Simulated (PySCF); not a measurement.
## Computed properties of C₄H₅F, SMILES C1[C@@H](CC=1)F

C4H5F, SMILES F[C@H]1C=CC1. Geometry: PBE0-D3(BJ)/def2-SVP. The structure was generated by enumeration; whether it is a known compound was not checked. One conformer was computed; it need not be the lowest. All values are computed for the isolated molecule unless a solvent is named; none is compared with measurement here.

**Structure.** All 24 harmonic modes at PBE0-D3(BJ)/def2-SVP (PySCF) are real, so it is a minimum. With heavy atoms numbered as in [F:1][C@H:2]1[CH:3]=[CH:4][CH2:5]1, the shortest bond between them is C3–C4 at 1.342 Å and the longest C2–C5 at 1.552 Å.

**Vibrations.** The strongest infrared lines (harmonic, unscaled, degenerate partners summed) lie at 1383 cm⁻¹ (78 km/mol, H 63 %, C 35 %), 1195 cm⁻¹ (58 km/mol, C 55 %, H 33 %, F 12 %), 849 cm⁻¹ (46 km/mol, H 58 %, C 39 %). The softest mode is at 218 cm⁻¹ and the zero-point energy is 50.0 kcal/mol.

**Electronic structure.** CAM-B3LYP/def2-TZVP (PySCF) places the frontier levels at -9.05 and 0.97 eV, a gap of 10.02 eV, and gives a dipole moment of 1.94 D and a mean polarisability of 44.5 bohr³. PBE/def2-TZVP (PySCF) at the same geometry gives -6.57 and -1.23 eV, so its gap is 4.68 eV narrower. An orbital gap is neither the optical nor the fundamental gap.

**Excitations.** TDDFT-ωB97X/def2-SVPD (PySCF) has S1 at 7.10 eV (175 nm, f = 0.188, bright); the most intense of the 10 singlets computed lies at 7.10 eV (f = 0.19). T1 (TDA) is at 4.33 eV. TDDFT-PBE/def2-SVPD (PySCF) puts S1 at 6.27 eV. No vertical singlet excitation falls in the visible range (under 3.1 eV).

**NMR.** GIAO shifts at HF/pcSseg-1 (PySCF) (non-relativistic, atoms alike by connectivity averaged): ¹³C from 39.2 to 151.3 ppm against TMS; ¹H from 3.0 to 6.8 ppm against TMS; ¹⁹F at -161.3 ppm against CFCl3.

**Solvation.** SMD-B3LYP/def2-SVP (PySCF) gives -0.3 kcal/mol in water, -3.7 kcal/mol in benzene, -3.5 kcal/mol in methanol (1 M in both phases, gas-phase geometry).
